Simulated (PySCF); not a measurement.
## $^{31}$P chemical shifts

Theoretical values (PySCF 2.14.0 with density-fitted response routines): GFN2-xTB geometry, σ from GIAO-PBE0/pcSseg-1. Single conformer, rapidly exchanging positions averaged, non-relativistic, no solvent.

Shieldings were converted by a linear fit to measured shifts: $^{31}$P (scatter 18.1 ppm rms vs H3PO4, solution or neat liquid). A few per cent of atoms miss by over 2 rms, more outside the fitted compound classes.

Problem. Give the $^{31}$P shifts of `C[C@H]1C[P@@H](=O)C1`, `C[C@@H]1C[P@]1(C)=O`.

Solution. 
```json
{"compound": "C[C@H]1C[P@@H](=O)C1", "environment": "phosphorus bonded to 2 C, O, H, in a 4-membered ring", "δ (ppm)": "-12.4"}
{"compound": "C[C@@H]1C[P@]1(C)=O", "environment": "phosphorus bonded to 3 C, O, in a 3-membered ring", "δ (ppm)": "-50.1"}
```

Problem. Order these by $^{31}$P shift, lowest first.
A. O=[P@@H]1C(F)=C1[SiH3]
B. C=C(C)[P@H](C)=O
C. C=C/C(=P/C(F)(F)F)C(F)(F)F
D. CC(=O)P(C)C
E. CCn1cpcc1F
F. C#C/P=C(\F)N(C)C

Solution. A (-73.3 ppm, phosphorus bonded to 2 C, O, H, in a 3-membered ring), F (-45.8 ppm, phosphorus bonded to 2 C), D (-21.3 ppm, phosphorus bonded to 3 C), B (-4.5 ppm, phosphorus bonded to 2 C, O, H), E (94.5 ppm, phosphorus bonded to 2 C, in a 5-membered ring), C (247.2 ppm, phosphorus bonded to 2 C).

Cost: 8 timed runs behind this (PBE0/pcSseg-1 NMR shielding; inputs of 10 to 15 atoms) needed 9.4 s to 1.7 min of wall time each (median 17 s), on one thread of various AMD EPYC, Arm Neoverse and Intel Xeon processors (where recorded). Some hosts were shared with other jobs.
